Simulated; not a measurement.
Results of a calculation; reference values are marked as such.
Ionisation ladder of polonium, from Po to Po21+. Each ion is in the ground configuration listed by NIST, and IE = E(next ion) - E(this ion). Level of theory: Dirac Kohn-Sham, PBE, spin-unpolarised, spherical densities, point nucleus; open shells are shared between the two j in proportion to 2j + 1 (a radial shooting solver on a logarithmic mesh with Libxc functionals).

species           configuration  E (hartree)  IE, Delta-SCF (eV)  -e(HOMO) (eV)   HOMO  <r> HOMO (bohr)  IE, NIST (eV)       kind  error (eV)
Po                     [Hg] 6p4  -22247.7496               9.387          4.986  6p3/2             2.95          8.418       exp.      +0.969
Po+                    [Hg] 6p3  -22247.4046              17.197         12.214  6p3/2             2.72             19  semi-emp.      -2.103
Po2+                   [Hg] 6p2  -22246.7726              25.749         20.292  6p3/2             2.55             27  semi-emp.      -1.551
Po3+                   [Hg] 6p1  -22245.8264              34.883         29.012  6p3/2             2.43             36     theory      -1.117
Po4+                       [Hg]  -22244.5444              59.639         53.810  6s1/2             1.88             57     theory      +2.639
Po5+         [Xe] 4f14 5d10 6s1  -22242.3527              71.562         65.536  6s1/2             1.84             69     theory      +2.462
Po6+             [Xe] 4f14 5d10  -22239.7229              110.39         99.652  5d5/2             1.15            108     theory        +2.4
Po7+              [Xe] 4f14 5d9  -22235.6662              129.38         118.24  5d5/2             1.12            125     theory        +4.4
Po8+              [Xe] 4f14 5d8  -22230.9115              149.02         137.48  5d5/2             1.10            146     theory        +2.9
Po9+              [Xe] 4f14 5d7  -22225.4351              169.26         157.35  5d5/2             1.08            166     theory        +3.3
Po10+             [Xe] 4f14 5d6  -22219.2150              190.06         177.79  5d5/2             1.06            186     theory        +4.1
Po11+             [Xe] 4f14 5d5  -22212.2305              211.39         198.78  5d5/2             1.04            209     theory        +2.4
Po12+             [Xe] 4f14 5d4  -22204.4622              233.22         220.29  5d5/2             1.02            235     theory        -1.8
Po13+             [Xe] 4f14 5d3  -22195.8914              255.53         242.28  5d5/2             1.01            257     theory        -1.5
Po14+             [Xe] 4f14 5d2  -22186.5008              278.30         264.74  5d5/2            0.990            281     theory        -2.7
Po15+             [Xe] 4f14 5d1  -22176.2735              301.50         287.64  5d5/2            0.975            304     theory        -2.5
Po16+                 [Xe] 4f14  -22165.1937              415.73         391.34  5p3/2            0.863            416     theory        -0.3
Po17+    [Kr] 4d10 4f14 5s2 5p5  -22149.9158              442.61         417.76  5p3/2            0.854            444     theory        -1.4
Po18+    [Kr] 4d10 4f14 5s2 5p4  -22133.6502              469.79         444.48  5p3/2            0.845            473     theory        -3.2
Po19+    [Kr] 4d10 4f14 5s2 5p3  -22116.3856              497.27         471.51  5p3/2            0.837            502     theory        -4.7
Po20+    [Kr] 4d10 4f14 5s2 5p2  -22098.1111              525.04         498.82  5p3/2            0.828            560     theory       -35.0
Po21+    [Kr] 4d10 4f14 5s2 5p1  -22078.8163              553.08         526.41  5p3/2            0.821            590     theory       -36.9

Reference values: NIST Atomic Spectra Database (exp. = measured, semi-emp. = semi-empirical, theory = theoretical value adopted there). Errors are taken from the NIST values before rounding. The ionisation energy per charge of the ion left behind rises most, in proportion, at Po4+ ([Hg]), from 8.721 to 11.928 eV. Against the entries that are not theoretical the mean signed error is -1.7 % and the largest +11.5 %. Spin polarisation and multiplet splitting are left out, so open shells lie too high by an amount that depends on their filling. Sharing an open shell by 2j + 1 raises it above the true ground level by a part of the spin-orbit splitting, which enters the differences from NIST.

Beside tabulated values, note that spin-unpolarised runs miss the spin-polarisation part of the exchange energy of open shells.

Time and hardware: 23 timed runs behind this took 0.19 to 0.28 s of wall time each (median 0.23 s), on one thread (processor not recorded).
